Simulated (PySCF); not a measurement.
Electric field gradients and quadrupole coupling constants

C₂H₁₀O₂SSi₂.
Geometry (GFN2-xTB, Å), atoms numbered from 1 in this order:
```xyz
17
C2H10O2SSi2 angstrom
C      3.074    0.991   -0.018
S      1.617    0.407    0.899
Si     0.644   -0.735   -0.655
C     -0.932   -1.413    0.120
Si    -2.231   -0.100    0.581
O     -3.220    0.014   -0.700
O     -1.603    1.384    0.804
H      3.670    1.580    0.672
H      2.756    1.604   -0.855
H      3.647    0.138   -0.368
H      0.448    0.180   -1.778
H      1.594   -1.782   -1.045
H     -1.380   -2.121   -0.572
H     -0.672   -1.977    1.015
H     -2.980   -0.496    1.773
H     -3.650    0.847   -0.875
H     -0.788    1.491    1.291
```

Field gradients from the PBE0/pcSseg-1 density (PySCF, non-relativistic), principal values in atomic units, ordered |Vxx| ≤ |Vyy| ≤ |Vzz|:

| atom | Vxx | Vyy | Vzz |
| --- | --- | --- | --- |
| S2 | 0.1590 | 2.1228 | -2.2818 |
| O6 | -0.3944 | -1.1188 | 1.5132 |
| O7 | -0.3127 | -1.1091 | 1.4218 |

Q: Find the asymmetry η = (Vxx − Vyy)/Vzz and the couplings χ = eQV/h (234.96 MHz × Q in barn × V in au), with Q(33S) = −0.0678 b, Q(17O) = −0.0256 b.

A: 
| atom | environment | nucleus | η | χzz (MHz) | χxx (MHz) | χyy (MHz) |
| --- | --- | --- | --- | --- | --- | --- |
| S2 | sulfur bonded to C and Si | 33S | 0.86 | 36.35 | -2.53 | -33.82 |
| O6 | silanol oxygen | 17O | 0.48 | -9.10 | 2.37 | 6.73 |
| O7 | silanol oxygen | 17O | 0.56 | -8.55 | 1.88 | 6.67 |

Q: What is Vzz at O7 in SI units (1 au = 9.71736 × 10²¹ V/m²)?

A: 1.4218 au = 13.816 × 10²¹ V/m².

Q: And the gradient at the other heavy atoms, for which no coupling is worked out here?

A: 
| atom | environment | Vzz (au) | η |
| --- | --- | --- | --- |
| C1 | S-methyl carbon | 0.305 | 0.03 |
| Si3 | SiH2 silicon | 0.562 | 0.13 |
| C4 | sp3 carbon bound to silicon | -0.072 | 0.40 |
| Si5 | oxygen-bound silicon | -0.328 | 0.82 |

Were the hydrogens deuterons (Q(2H) = 0.00286 b), χzz would run from 106 kHz (H15) to 345 kHz (H16).

One conformer (not necessarily the lowest) at the GFN2-xTB geometry, without solvent, vibrations or thermal averaging. GFN2-xTB bond lengths can be off by several hundredths of an ångström, more for odd bonds, and the gradients follow them. The basis is small and wasn't made for field gradients, so the couplings can be 20 % off.

Time and hardware: the PBE0/pcSseg-1 NMR shielding run behind this (17 atoms in its input) took 2 min of wall time on one thread of Intel Xeon at 2.5 GHz, with a peak memory of 0.84 GiB. The host was shared, so the time is rough.
